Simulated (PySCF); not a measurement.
Order these species by their calculated properties.

All species are isolated and taken at one optimised geometry (atoms past krypton carry core potentials, spin–orbit coupling is left out). Electronic properties by PySCF.

The conformers computed, where there is a choice (atom-mapped SMILES and torsion angles):
- `[F:1][CH2:2][C:3]1=[CH:4][CH:5]=[CH:6][C:7]12[CH2:8][CH2:9]2`: F1–C2–C3–C4 122°
- `[CH3:1][CH2:2][Se:3][CH:4]1[CH2:5][CH2:6]1`: C1–C2–Se3–C4 67°, C2–Se3–C4–C5 67°
- `[CH2:1]=[CH:2][CH2:3][As:4]([CH3:5])[CH:6]([CH3:7])[CH3:8]`: C1–C2–C3–As4 100°, C2–C3–As4–C5 -57°, C3–As4–C6–C7 66°
- `[F:1][CH:2]([F:3])[C@@H:4]1[CH2:5][C@@H:6]([F:7])[SiH2:8]1`: F1–C2–C4–C5 -58°
- `[F:1][C:2]([F:3])=[C:4]([F:5])[CH2:6][CH2:7][SiH3:8]`: C2–C4–C6–C7 119°, C4–C6–C7–Si8 178°
- `[CH2:1]=[C:2]([CH3:3])[CH2:4][CH2:5][SeH:6]`: C1–C2–C4–C5 107°, C2–C4–C5–Se6 176°, H–Se6–C5–C4 65°
- `[CH3:1][C@@H:2]([F:3])[c:4]1[cH:5][cH:6][cH:7][cH:8][cH:9]1`: C1–C2–C4–C5 82°
- `[CH3:1][CH2:2][c:3]1[cH:4][cH:5][c:6]([F:7])[cH:8][cH:9]1`: C1–C2–C3–C4 89°
- `[CH3:1][CH2:2]/[CH:3]=[CH:4]/[Se:5][CH3:6]`: C1–C2–C3–C4 116°, C3–C4–Se5–C6 1°

The conformers of `C[C@@H]1CCC[Se]1` and `C1B2C[C@H]3C[C@@H]1C[C@@H](C2)C3` aren't listed.

(1) Rank by electronic spatial extent ⟨r²⟩ about the centre of nuclear charge, highest first (CAM-B3LYP/def2-SVPD at PBE0-D3(BJ)/def2-SVP geometries).
A. `C=CC[As](C)C(C)C`
B. `FC(F)[C@@H]1C[C@@H](F)[SiH2]1`
C. `FC(F)=C(F)CC[SiH3]`
D. `FCC1=CC=CC12CC2`
E. `C1[C@@]2([C@@H](C2)F)C=CC=1C`
F. `CC[Se]C1CC1`

(2) By how much do the two ends of that ranking differ?

(3) Rank by HOMO–LUMO gap, highest first (CAM-B3LYP/def2-SVPD at PBE0-D3(BJ)/def2-SVP geometries).
A. `FC(F)=C(F)CC[SiH3]`
B. `C[C@@H](F)c1ccccc1`
C. `C=C(C)CC[SeH]`
D. `FCC1=CC=CC12CC2`

(4) Rank by HOMO energy, highest first (CAM-B3LYP/def2-SVPD at PBE0-D3(BJ)/def2-SVP geometries).
A. `CC[Se]C1CC1`
B. `FC(F)[C@@H]1C[C@@H](F)[SiH2]1`
C. `CC/C=C/[Se]C`
D. `CC(CC[SeH])=C`
E. `CCC1=CC=C(F)C=C1`
F. `[O]=[Mo](=[O])([CH2][SiH3])[CH2][SiH3]`

(5) By how much do the two ends of that ranking differ?

(6) Rank by vertical ionisation energy, lowest first (ΔSCF CAM-B3LYP/def2-SVPD at PBE0-D3(BJ)/def2-SVP geometries).
A. `FC(F)[C@@H]1C[C@@H](F)[SiH2]1`
B. `C=C(C)CC[SeH]`
C. `FC(F)=C(F)CC[SiH3]`
D. `c1(ccccc1)[C@@H](C)F`
E. `CC/C=C/[Se]C`
F. `C[C@@H]1CCC[Se]1`
G. `C=CC[As](C)C(C)C`

(7) Give the two extremes of that set in kJ/mol.

(8) Rank by dipole moment, lowest first (CAM-B3LYP/def2-SVPD at PBE0-D3(BJ)/def2-SVP geometries).
A. `FC(F)[C@@H]1C[C@@H](F)[SiH2]1`
B. `C=CC[As](C)C(C)C`
C. `c1cc([C@@H](C)F)ccc1`
D. `FC(F)=C(F)CC[SiH3]`
E. `CC[Se]C1CC1`
F. `CCC1=CC=C(F)C=C1`

(9) Rank by lowest singlet excitation, highest first (TDDFT CAM-B3LYP/def2-SVPD at PBE0-D3(BJ)/def2-SVP geometries).
A. `C=CC[As](C)C(C)C`
B. `C[C@@H]1CCC[Se]1`
C. `C[C@@H](F)c1ccccc1`
D. `C1B2C[C@H]3C[C@@H]1C[C@@H](C2)C3`
E. `CCc1ccc(F)cc1`
F. `[O]=[Mo](=[O])([CH2][SiH3])[CH2][SiH3]`
G. `CC[Se]C1CC1`

(10) Give the two extremes of that set as wavelengths.

Results:

(1) C (1727 bohr²), A (1534 bohr²), E (1249 bohr²), B (1169 bohr²), D (1103 bohr²), F (979 bohr²).

(2) By 748 bohr², between `FC(F)=C(F)CC[SiH3]` and `CC[Se]C1CC1`.

(3) A (9.53 eV), B (9.08 eV), C (8.47 eV), D (7.76 eV).

(4) C (-7.05 eV), A (-7.36 eV), D (-7.84 eV), E (-8.15 eV), B (-9.54 eV), F (-9.88 eV).

(5) By 2.83 eV, between `CC/C=C/[Se]C` and `[O]=[Mo](=[O])([CH2][SiH3])[CH2][SiH3]`.

(6) E (7.83 eV), F (8.04 eV), G (8.27 eV), B (8.81 eV), D (9.11 eV), C (9.63 eV), A (10.38 eV).

(7) `CC/C=C/[Se]C`: 755 kJ/mol; `FC(F)[C@@H]1C[C@@H](F)[SiH2]1`: 1002 kJ/mol.

(8) B (0.81 D), D (1.42 D), E (1.63 D), C (1.78 D), F (1.98 D), A (2.52 D).

(9) A (5.88 eV), D (5.76 eV), C (5.43 eV), E (5.29 eV), G (4.84 eV), B (4.41 eV), F (4.16 eV).

(10) `[O]=[Mo](=[O])([CH2][SiH3])[CH2][SiH3]`: 298 nm; `C=CC[As](C)C(C)C`: 211 nm.

Run times: 13 timed runs behind this (TDDFT CAM-B3LYP/def2-SVPD; inputs of 15 to 25 atoms) took 68 s to 8.7 min of wall time each (median 3.4 min), on one thread of various Arm Neoverse and Intel Xeon processors (where recorded). Some hosts were shared with other jobs.
